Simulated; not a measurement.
Consider the cleavage of the In–Ge bond: `[Cl][InH][GeH3]` + `C[SeH]` → `C[Se][InH][Cl]` + GeH₄.

Isolated molecules relaxed with PBE0-D4/def2-TZVP; ΔE leaves out vibrations. CBS: MP2 limit from def2 TZ/QZ plus the TZ coupled-cluster correction, frozen cores. DFT in def2-TZVPP. def2 core potentials past Kr. For Ge, In, Se outer-core shells are correlated without core-valence functions, which leaves a few kJ/mol of doubt a bond. Scalar relativity is left out up to krypton. Each species was taken in one conformer, which may not be the lowest.

Q: Is it downhill or uphill in electronic energy at CCSD(T)/CBS, and by how much? (An estimate is asked.)

A: The calculation gave: Downhill: ΔE = -0.62 eV.

Q: What do these levels give: PBE-D4, BLYP-D4, B97M-V, BHLYP-D4, r2SCAN, r2SCANh, r2SCAN0, BHLYP, HF/def2-SVP, SCS-MP2/def2-TZVPP, CCSD/def2-TZVPP, SCS-MP2/def2-QZVPP? (Best estimate.)

A: the program gave: PBE-D4 -0.55, BLYP-D4 -0.58, B97M-V -0.65, BHLYP-D4 -0.62, r2SCAN -0.60, r2SCANh -0.59, r2SCAN0 -0.59, BHLYP -0.56, HF/def2-SVP -0.61, SCS-MP2/def2-TZVPP -0.62, CCSD/def2-TZVPP -0.57, SCS-MP2/def2-QZVPP -0.64 eV.

Largest T1 diagnostic among the species: 0.013.

The D4 term adds −0.06 eV with B3LYP and −0.03 eV with PBE0; it sums over pairs of atoms, weighted by their polarisabilities, and B3LYP, whose exchange is more repulsive, gets the larger term. From BLYP to BHLYP (50 % exact exchange), in def2-TZVPP and without D4, ΔE moves by −0.06 eV. Leaving LDA and LC-ωPBE aside and taking each functional with its dispersion term where it has one, the values spread over 0.09 eV, from B97M-V to PBE-D4. LDA lies −0.04 eV from PBE without D4.

B3LYP here is the variant with VWN-RPA as its local correlation; programs differ in this.

Wall-clock times of runs on species here (5 to 8 atoms): BLYP-D4/def2-TZVPP single point (4 runs), 0.6 to 2.7 s each; PBE0-D4/def2-TZVPP single point (4 runs), 0.7 to 4.2 s each; LC-wPBE/def2-TZVPP single point (2 runs), 3.2 to 3.5 s each; MP2/def2-QZVPP single point (2 runs), 9.5 to 21 s each; PBE0-D4/def2-TZVP relaxation (4 runs), 2.5 to 93 s each; PBE0-D4/def2-TZVP vibrational analysis (4 runs), 17 s to 2.7 min each. They ran on 2 to 4 threads of AMD EPYC 7R13 (where recorded). Some hosts were shared, and the program was a development build.
